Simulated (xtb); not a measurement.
CH$_{3}$Si, charge +1, singlet, at a GFN2-xTB geometry (a state made from the parent by changing its charge), atoms displaced at random by about 0.1 Å a coordinate.

The xtb input:
```
$ xtb mol.xyz --gfn 2 --chrg 1 --opt --json

# file mol.xyz
5

C     -1.01634284     0.00339470    -0.06466585
Si     0.74354956    -0.07839386     0.04913306
H     -1.49811683    -0.55260342    -0.80092227
H     -1.43488854     1.02168614    -0.15131379
H     -1.63515183    -0.41875353     0.89316619
```

**Question.** What is the computed HOMO-LUMO gap (GFN2-xTB run with xtb)?

**Answer.** 2.83 eV

**Question.** Give the total energy at the end of the optimisation at the level GFN2-xTB.

**Answer.** -4.9074 Eh
